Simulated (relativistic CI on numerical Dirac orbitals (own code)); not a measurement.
## Line list: Electric-dipole lines, Hs⁵⁷⁺

Method of calculation: Dirac-Coulomb-Breit CI, KLI orbitals optimised for each configuration, model QED, unscaled Slater integrals (own radial code, finite nucleus).

Configurations in the expansion (outside the closed core [Ar] 3d10): 4s²4p⁶4d¹⁰4f⁵, 4s²4p⁶4d⁹4f⁶, 4s²4p⁶4d¹⁰4f⁴5s, 4s²4p⁵4d¹⁰4f⁶, 4s²4p⁶4d¹⁰4f⁴5p, 4s²4p⁶4d¹⁰4f³5s², 4s4p⁶4d¹⁰4f⁶, 4s²4p⁶4d¹⁰4f³5s5p, 4s²4p⁶4d¹⁰4f⁴5d, 4s²4p⁶4d¹⁰4f³5s5d, 4s²4p⁶4d¹⁰4f³5p², 4p⁶4d¹⁰4f⁷, 4s²4p⁵4d¹⁰4f⁴5s². Levels of other configurations are missing.

```
λ vac (Å)                      Lower                      Upper   A (s⁻¹)        gf  Branching (%)
   25.158   4s²4p⁶4d¹⁰4f⁵ ⁴G°5/2 [1]   4s²4p⁶4d⁹4f⁶ ²D5/2 [396]  1.38e+11  7.88e-02           56.0
   25.303   4s²4p⁶4d¹⁰4f⁵ ⁴G°5/2 [1]   4s²4p⁶4d⁹4f⁶ ⁴G5/2 [381]  1.44e+11  8.28e-02           17.3
   25.540   4s²4p⁶4d¹⁰4f⁵ ⁴G°5/2 [1]   4s²4p⁶4d⁹4f⁶ ⁴P5/2 [360]  2.62e+11  1.54e-01           33.2
   25.595   4s²4p⁶4d¹⁰4f⁵ ⁴G°5/2 [1]   4s²4p⁶4d⁹4f⁶ ⁴G5/2 [355]  2.15e+11  1.27e-01           64.1
   25.676   4s²4p⁶4d¹⁰4f⁵ ⁴G°5/2 [1]   4s²4p⁶4d⁹4f⁶ ⁴G5/2 [347]  5.48e+12  3.25e+00           97.5
   25.761   4s²4p⁶4d¹⁰4f⁵ ⁴G°5/2 [1]   4s²4p⁶4d⁹4f⁶ ⁴G5/2 [341]  3.09e+11  1.84e-01           86.1
   25.783   4s²4p⁶4d¹⁰4f⁵ ⁴G°5/2 [1]   4s²4p⁶4d⁹4f⁶ ⁴H7/2 [340]  2.98e+11  2.37e-01           93.2
   25.877   4s²4p⁶4d¹⁰4f⁵ ⁴G°5/2 [1]   4s²4p⁶4d⁹4f⁶ ⁴G5/2 [333]  1.50e+11  9.06e-02           62.5
   25.898   4s²4p⁶4d¹⁰4f⁵ ⁴G°5/2 [1]   4s²4p⁶4d⁹4f⁶ ⁴F7/2 [330]  1.15e+11  9.28e-02           79.8
   25.915   4s²4p⁶4d¹⁰4f⁵ ⁴G°5/2 [1]   4s²4p⁶4d⁹4f⁶ ⁴G7/2 [328]  8.42e+10  6.78e-02           58.8
   25.992   4s²4p⁶4d¹⁰4f⁵ ⁴G°5/2 [1]   4s²4p⁶4d⁹4f⁶ ⁴H7/2 [316]  4.58e+12  3.71e+00           99.1
   26.053   4s²4p⁶4d¹⁰4f⁵ ⁴G°5/2 [1]   4s²4p⁶4d⁹4f⁶ ⁴G7/2 [314]  9.11e+11  7.42e-01           97.1
   26.230   4s²4p⁶4d¹⁰4f⁵ ⁴G°5/2 [1]   4s²4p⁶4d⁹4f⁶ ²G7/2 [295]  1.14e+11  9.44e-02           69.3
   26.765   4s²4p⁶4d¹⁰4f⁵ ⁴G°7/2 [2]   4s²4p⁶4d⁹4f⁶ ⁴F7/2 [398]  1.00e+11  8.62e-02           24.9
   26.779   4s²4p⁶4d¹⁰4f⁵ ⁴G°7/2 [2]   4s²4p⁶4d⁹4f⁶ ⁴F9/2 [397]  2.75e+11  2.96e-01           83.6
   26.790   4s²4p⁶4d¹⁰4f⁵ ⁴G°5/2 [1]   4s²4p⁶4d⁹4f⁶ ⁴D3/2 [243]  2.49e+11  1.07e-01           88.3
   26.835   4s²4p⁶4d¹⁰4f⁵ ⁴G°7/2 [2]   4s²4p⁶4d⁹4f⁶ ⁴F7/2 [391]  1.13e+11  9.78e-02           20.8
   26.840   4s²4p⁶4d¹⁰4f⁵ ⁴G°7/2 [2]   4s²4p⁶4d⁹4f⁶ ²H9/2 [390]  5.43e+11  5.86e-01           89.6
   26.866   4s²4p⁶4d¹⁰4f⁵ ⁴G°5/2 [1]   4s²4p⁶4d⁹4f⁶ ⁴F3/2 [240]  1.92e+12  8.32e-01           99.5
   26.866   4s²4p⁶4d¹⁰4f⁵ ⁶H°5/2 [3]   4s²4p⁶4d⁹4f⁶ ⁴F7/2 [398]  1.42e+11  1.23e-01           35.2
   26.937   4s²4p⁶4d¹⁰4f⁵ ⁶H°5/2 [3]   4s²4p⁶4d⁹4f⁶ ⁴F7/2 [391]  2.46e+11  2.14e-01           45.1
   26.944   4s²4p⁶4d¹⁰4f⁵ ⁴G°7/2 [2]   4s²4p⁶4d⁹4f⁶ ⁴G5/2 [381]  4.36e+11  2.85e-01           52.6
   27.047   4s²4p⁶4d¹⁰4f⁵ ⁶H°5/2 [3]   4s²4p⁶4d⁹4f⁶ ⁴G5/2 [381]  1.68e+11  1.10e-01           20.2
   27.080   4s²4p⁶4d¹⁰4f⁵ ⁴G°7/2 [2]   4s²4p⁶4d⁹4f⁶ ⁴I9/2 [372]  1.19e+11  1.31e-01           79.0
   27.083  4s²4p⁶4d¹⁰4f⁵ ²L°15/2 [6]  4s²4p⁶4d⁹4f⁶ ⁴L17/2 [400]  2.48e+11  4.92e-01           97.5
   27.130   4s²4p⁶4d¹⁰4f⁵ ⁶H°5/2 [3]   4s²4p⁶4d⁹4f⁶ ⁴D3/2 [376]  3.33e+11  1.47e-01           50.7
   27.151   4s²4p⁶4d¹⁰4f⁵ ⁴G°7/2 [2]   4s²4p⁶4d⁹4f⁶ ⁴H9/2 [368]  6.15e+11  6.80e-01           75.2
   27.163  4s²4p⁶4d¹⁰4f⁵ ²L°15/2 [6]  4s²4p⁶4d⁹4f⁶ ²L17/2 [392]  1.75e+11  3.48e-01           97.5
   27.194   4s²4p⁶4d¹⁰4f⁵ ⁴F°3/2 [4]   4s²4p⁶4d⁹4f⁶ ⁴D3/2 [376]  2.44e+11  1.08e-01           37.1
   27.213   4s²4p⁶4d¹⁰4f⁵ ⁴G°7/2 [2]   4s²4p⁶4d⁹4f⁶ ⁴P5/2 [360]  2.04e+11  1.36e-01           25.9
   27.255   4s²4p⁶4d¹⁰4f⁵ ²H°9/2 [7]  4s²4p⁶4d⁹4f⁶ ²I11/2 [393]  2.20e+11  2.94e-01           55.4
   27.318   4s²4p⁶4d¹⁰4f⁵ ⁶H°5/2 [3]   4s²4p⁶4d⁹4f⁶ ⁴P5/2 [360]  1.25e+11  8.38e-02           15.8
   27.347   4s²4p⁶4d¹⁰4f⁵ ⁴F°3/2 [4]   4s²4p⁶4d⁹4f⁶ ⁴D1/2 [364]  4.28e+11  9.60e-02           42.9
   27.348   4s²4p⁶4d¹⁰4f⁵ ²H°9/2 [7]  4s²4p⁶4d⁹4f⁶ ⁴I11/2 [384]  1.92e+11  2.58e-01           65.1
   27.354  4s²4p⁶4d¹⁰4f⁵ ²I°11/2 [8]  4s²4p⁶4d⁹4f⁶ ²I11/2 [393]  9.24e+10  1.24e-01           23.3
   27.367   4s²4p⁶4d¹⁰4f⁵ ⁴G°7/2 [2]   4s²4p⁶4d⁹4f⁶ ⁴G5/2 [347]  1.06e+11  7.14e-02            1.9
   27.382   4s²4p⁶4d¹⁰4f⁵ ⁴F°3/2 [4]   4s²4p⁶4d⁹4f⁶ ⁴P5/2 [360]  1.50e+11  1.01e-01           19.0
   27.501   4s²4p⁶4d¹⁰4f⁵ ⁴D°1/2 [5]   4s²4p⁶4d⁹4f⁶ ⁴D1/2 [364]  5.44e+11  1.23e-01           54.5
   27.544   4s²4p⁶4d¹⁰4f⁵ ²H°9/2 [7]  4s²4p⁶4d⁹4f⁶ ⁴G11/2 [371]  2.27e+11  3.10e-01           64.2
   27.599   4s²4p⁶4d¹⁰4f⁵ ²H°9/2 [7]   4s²4p⁶4d⁹4f⁶ ⁴H9/2 [368]  1.04e+11  1.19e-01           12.8
   27.628   4s²4p⁶4d¹⁰4f⁵ ⁴F°3/2 [4]   4s²4p⁶4d⁹4f⁶ ⁴F3/2 [343]  1.95e+11  8.93e-02           44.8
   27.657  4s²4p⁶4d¹⁰4f⁵ ²L°15/2 [6]  4s²4p⁶4d⁹4f⁶ ⁴K17/2 [350]  1.38e+11  2.85e-01           93.0
   27.762  4s²4p⁶4d¹⁰4f⁵ ²I°11/2 [8]  4s²4p⁶4d⁹4f⁶ ⁴H13/2 [362]  1.01e+11  1.64e-01           47.1
   28.021  4s²4p⁶4d¹⁰4f⁵ ²I°11/2 [8]  4s²4p⁶4d⁹4f⁶ ⁴I13/2 [342]  7.08e+10  1.17e-01           71.4
   28.023  4s²4p⁶4d¹⁰4f⁵ ²L°15/2 [6]  4s²4p⁶4d⁹4f⁶ ⁴K17/2 [323]  9.07e+10  1.92e-01           91.2
```

Terms are leading LS components. Brackets give the number of a level in order of energy, since labels repeat. The list gives strong lines, with weight on those to low levels, without lines whose two gauges differ by over a factor of 2.5, among the lowest 400 of 9793 levels, so that lines to higher ones, which can be the strongest, are missing. Levels whose partners in the same complex of configurations lie outside the list can be far off, and so can their lines. Rates are taken at the computed energies, electric ones in the length gauge.

At this charge energies of transitions that change n are usually good to better than 1 %, and those within a shell (Δn = 0) to a few per cent.

LS names give the leading component of a level, which can be under half, so a name can repeat, a term be missing and a line seem to break the LS rules.

Timing: the calculation behind this took 12 s of wall time on one thread (processor not recorded).
